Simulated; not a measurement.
All-electron atom: Ba III in [Kr] 4d9 5s2 5p6 6p1 (not the ground configuration). All-electron calculation, scalar-relativistic Kohn-Sham, PW91, spin-polarised, spherical densities, finite nucleus; open shells are filled with parallel spins first (spin-orbit coupling, left out, can overturn this in heavy ions); Fermi nuclear charge, rms radius 4.8378 fm. Program: a radial shooting solver on a logarithmic mesh with Libxc functionals.

Local quantities along the radius. ELF = 1/(1 + alpha^2) is the electron localisation function; alpha = (tau - tau_W)/tau_unif compares the Pauli kinetic energy density with that of the uniform gas (summed over spins); -r V(r) is the screened charge that the Kohn-Sham potential of spin up presents (atomic units); r v_xc is r times the local exchange-correlation potential of spin up (hartree bohr). tau is taken from the large components.

r (bohr)	ELF	alpha	-r V(r)	r v_xc
0.001413	0.999	0.02414	55.63	-0.1230
0.00193	0.999	0.02534	55.47	-0.1447
0.002616	0.999	0.02766	55.26	-0.1732
0.003545	0.999	0.03174	54.98	-0.2097
0.004805	0.999	0.03875	54.60	-0.2547
0.006512	0.997	0.05123	54.10	-0.3079
0.008897	0.994	0.07585	53.41	-0.3686
0.01206	0.984	0.1266	52.53	-0.4287
0.01634	0.943	0.2459	51.39	-0.4819
0.02215	0.772	0.5440	49.95	-0.5204
0.03026	0.427	1.157	48.08	-0.5460
0.041	0.332	1.420	45.82	-0.5877
0.05557	0.558	0.8892	43.15	-0.7232
0.07531	0.746	0.5835	39.97	-0.8597
0.1021	0.627	0.7706	36.27	-0.9039
0.1394	0.331	1.421	32.03	-0.8935
0.189	0.537	0.9286	27.68	-1.070
0.2561	0.761	0.5597	23.27	-1.216
0.3471	0.471	1.059	19.00	-1.081
0.4742	0.257	1.702	14.93	-0.9958
0.6427	0.746	0.5831	11.48	-1.287
0.871	0.577	0.8562	8.443	-1.196
1.18	0.261	1.681	6.153	-1.005
1.6	0.710	0.6392	4.695	-1.082
2.186	0.732	0.6049	3.646	-0.9398
2.962	0.085	3.291	2.994	-0.6674
4.015	0.229	1.835	2.866	-0.7376
5.441	0.400	1.225	2.588	-0.5605
7.433	0.085	3.272	2.489	-0.4866
10.07	0.002	24.15	2.090	-0.08942

On this mesh the ELF has minima near r = 0.041, 0.14, 0.40, 1.2, 3.4 bohr, which separate the shells, and maxima near 0.075 (0.75), 0.26 (0.76), 0.64 (0.75), 1.9 (0.81), 4.7 (0.42).

Self-consistent cycle (total energy in hartree, residual of the potential): 1: -8130.743482, 5e+00; 2: -8131.774198, 3e+00; 3: -8132.107920, 4e-01; 4: -8132.114770, 2e-02; 5: -8132.116047, 3e-02; 6: -8132.116297, 2e-03; 7: -8132.116294, 9e-05; 8: -8132.116293, 9e-05; 9: -8132.116293, 9e-05; 10: -8132.116292, 4e-05; 11: -8132.116292, 1e-05; 12: -8132.116292, 1e-06; 13: -8132.116292, 1e-07; 14: -8132.116292, 6e-08; 15: -8132.116292, 6e-08; 16: -8132.116292, 1e-08; 17: -8132.116292, 1e-09.

Time and hardware: the run behind this took 0.37 s (wall time) on one thread (processor not recorded).
